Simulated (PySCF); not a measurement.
**Radial density of Po⁶¹⁺ (polonium, charge +61)**

MN15, [Ar] 3d5, high-spin 6S determinant. Calculation: PySCF 2.14, in an even-tempered Gaussian basis (17 s from 17 bohr⁻², ratio 2.5; 13 p from 22 bohr⁻², ratio 2.5; 7 d from 22 bohr⁻², ratio 2.5; 4 f from 83 bohr⁻², ratio 2.7; 3 g from 120 bohr⁻², ratio 2.7); the spin-free X2C one-electron Hamiltonian (Gaussian nucleus).

| r (bohr) | 4πr²ρ (e/bohr) | 4πr²(ρα − ρβ) |
| --- | --- | --- |
| 0.0131 | 114.7 | 0.0038 |
| 0.0220 | 104.0 | 0.2195 |
| 0.0369 | 141.9 | 2.4414 |
| 0.0621 | 128.6 | 14.0277 |
| 0.104 | 89.88 | 35.3420 |
| 0.176 | 79.85 | 24.4536 |
| 0.296 | 7.075 | 2.0740 |
| 0.497 | 0.02658 | 0.0096 |

Densities and radii are taken from the X2C orbitals without a picture-change correction, which distorts them close to the nucleus.

Spin-orbit coupling, which splits the p, d and f shells strongly at this Z, is absent. Spin-orbit coupling is strong in this species (close to jj coupling), so the high-spin LS determinant is a model state, not a physical level.
